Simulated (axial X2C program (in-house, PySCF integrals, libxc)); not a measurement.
# Curves of CmF²⁺ from open-shell CI on f6 s1

Computed with an axial X2C code built on PySCF integrals: two-component X2C with atomic mean-field Coulomb and Gaunt terms, basis Cm dyall-v3z, F dyall-v3z (cores contracted in-house). Orbitals come from Hartree–Fock averaged over the configuration Cm f6 s1; CI then distributes these electrons over the f, s shells of Cm.

Scan along the bond; masses Cm 247.070 u, F 18.998 u. Energies in cm⁻¹ from the lowest point; levels are followed by energy order within each Ω. Lowest level at 1.858 Å: 100% f7.

```tsv
R (Å)	(1)Ω=7/2	(1)Ω=5/2	(1)Ω=3/2	(1)Ω=1/2
1.728	8011	8048	8075	8089
1.793	3460	3504	3536	3553
1.858	963	1013	1049	1068
1.932	0	57	98	120
2.007	536	600	646	670
2.090	2370	2441	2493	2521
2.192	5783	5867	5928	5961
```

Fit the curves (1)Ω=7/2, (1)Ω=5/2, (1)Ω=3/2, (1)Ω=1/2 near their minima.

From the open-shell CI curves, Te from the lowest:

```csv
level,Te (cm⁻¹),Re (Å),ωe (cm⁻¹)
(1)Ω=7/2,0,1.939,704.7
(1)Ω=5/2,58,1.939,705.2
(1)Ω=3/2,99,1.939,705.6
(1)Ω=1/2,121,1.938,705.9
```

Without dynamic correlation distances can be off by several hundredths of an Å (long for ionic bonds, short for multiple bonds) and the wavenumbers are rough.

Dynamic correlation is missing, so gaps between terms are too wide and other configurations may lie lower; the lowest level listed is that of this model, not necessarily the ground state. The lowest levels belong to f7, not to the averaged configuration, so orbitals and distance suit them less well. At most 4 roots were kept for each Ω > 0 (twice that for Ω = 0) within 2.2 eV of the lowest, so higher up levels can be missing between those listed; levels with Ω > 0 are doubly degenerate and listed once, Ω = 0 levels singly.

Run times: 9 timed runs behind this (inputs of 2 atoms) took 3.1 to 59 s of wall time each (median 3.3 s), on one thread of Intel Xeon Platinum 8259CL (Skylake/Cascade Lake). The hosts were shared, so the times are rough.
